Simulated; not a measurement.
The structure below was handed to an optimiser as a first guess. Ga2H2Cl4 (drawn with each H bonded to only one Ga: bonds 4 Cl–Ga, 1 Ga–Ga, 2 Ga–H), every atom displaced at random, sigma 0.20 A.

```xyz
8

Ga     1.6829    -0.5642    -0.2246
Ga    -1.3860     0.8638     0.2335
H     -0.1055     1.3452    -0.0867
Cl     2.1758     0.2797     1.4860
Cl     2.3075     0.2079    -1.8849
H      0.2661    -1.5785     0.2367
Cl    -2.4922    -0.1061     1.4888
Cl    -2.4486    -0.4476    -1.2487
```
Charge 0, spin multiplicity 1.

Problem. Describe the outcome of relaxing it with PBE/def2-TZVP, restricted as run.

Solution. After 15 energy evaluations the energy has fallen by 77.5 kcal/mol and both hydrogens move into bridging positions, giving the doubly H-bridged structure. Against the start: Newly counted as bonds: Ga1–H3 (2.62 → 1.77 Å), Ga2–H6 (2.95 → 1.77 Å). The Ga1–Ga2 distance, drawn as a bond but stretched by the displacement, shortens from 3.42 to 2.57 Å. The end point (D2h): a local minimum; chlorine-bridged isomers were not compared.

Final geometry:
```xyz
8

Ga     1.2838     0.0409    -0.0573
Ga    -1.2837    -0.0408     0.0572
H     -0.0440     1.2131    -0.0931
Cl     2.3599     0.2220     1.7802
Cl     2.2020    -0.0709    -1.9839
H      0.0437    -1.2133     0.0926
Cl    -2.2012     0.0717     1.9841
Cl    -2.3605    -0.2226    -1.7798
```

Bonds are judged by distance (1.2 times the sum of covalent radii, 1.32 for bridging hydrogen, 1.5 where pieces are held stiffly; atoms across a flat four-ring of two O, N, S or halogen bridges, and doubly bridged s-block atoms, are not joined).
